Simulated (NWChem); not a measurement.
```csv
,SMILES,formula,geometry optimised at
A,C(Cl)(Cl)=CF,C2HCl2F,PBE0/def2-SVP
B,C[As](C)C,C3H9As,PBE0/def2-SVP
C,CC(C)Cl,C3H7Cl,PBE0/def2-SVP
D,BrCF,CH2BrF,PBE0/def2-SVP
```

### Question
Rank by dipole moment, lowest first, as NWChem gives it at B3LYP/3-21G.

### Answer
B (0.94 D), A (1.50 D), D (1.82 D), C (2.49 D)
